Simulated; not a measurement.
`[Cl][SnH2][GeH3]` + `[CH2]1[CH2][GaH]1` → `[Cl][SnH3]` + `[GeH3][CH]1[CH2][GaH]1` at 500 K and 1 bar (redistribution).

Calculated with an electronic-structure code (gas phase, PBE0-D4/def2-TZVP geometries, no zero-point term in ΔE). CCSD(T)/CBS adds triple-zeta CCSD(T) − MP2 to the extrapolated MP2 energy (def2 sets, frozen cores). Elements past krypton have def2 core potentials. For Ga, Ge, Sn outer-core shells are correlated without core-valence functions, which leaves a few kJ/mol of doubt a bond. Scalar relativity is left out up to krypton.

```csv
species,CCSD(T)/CBS energy (Eh),H − E (kJ/mol),S (J/(mol·K))
`[Cl][SnH2][GeH3]`,-2752.95817,143.8,424.7
`[CH2]1[CH2][GaH]1`,-2002.97474,184.2,326.6
`[Cl][SnH3]`,-675.62576,83.0,311.4
`[GeH3][CH]1[CH2][GaH]1`,-4080.30519,237.2,420.6
```

H − E and S are ideal-gas, rigid-rotor, harmonic terms from PBE0-D4/def2-TZVP, for one conformer and one mirror image of each species. 1 Eh = 2625.50 kJ/mol, R = 8.31446 J/(mol·K).

Question: By hand: ΔE, ΔH, ΔS and ΔG.

Answer: ΔE = (-675.62576) + (-4080.30519) − (-2752.95817) − (-2002.97474) = 0.00196 Eh = 5.1 kJ/mol. Δ(H − E) = 83.0 + 237.2 − 143.8 − 184.2 = -7.8, so ΔH = -2.7 kJ/mol. ΔS = 311.4 + 420.6 − 424.7 − 326.6 = -19.3 J/(mol·K). ΔG = -2.7 − 500 × (-19.3)/1000 = 7.0 kJ/mol.

Question: By hand: the equilibrium constant, and the temperature at which ΔG would vanish if ΔH and ΔS stayed fixed.

Answer: log₁₀ K = −ΔG/(RT ln 10) = -0.7. ΔG = 0 at ΔH/ΔS = 140 K, though so small a ΔH makes that figure unsure.

TΔS isn't small against ΔH here. A doubt of 5 kJ/mol in ΔE shifts log₁₀ K by 0.5 here. Other conformers and mirror images would add mixing entropy, several J/(mol·K) or more a flexible species. These are equilibria of isolated gas molecules and say nothing of rates. Largest T1 diagnostic: 0.016 (customary marks: 0.02 for closed shells, 0.045 for open ones).

Wall-clock times of runs on species here (5 to 11 atoms): PBE0-D4/def2-TZVP relaxation (4 runs), 5.5 to 62 s each; PBE0-D4/def2-TZVP vibrational analysis (4 runs), 15 s to 3.8 min each. They ran on 2 to 4 threads of AMD EPYC 9B14 or Arm Neoverse V1 (where recorded). Some hosts were shared, so the times are rough. The program was a development build.
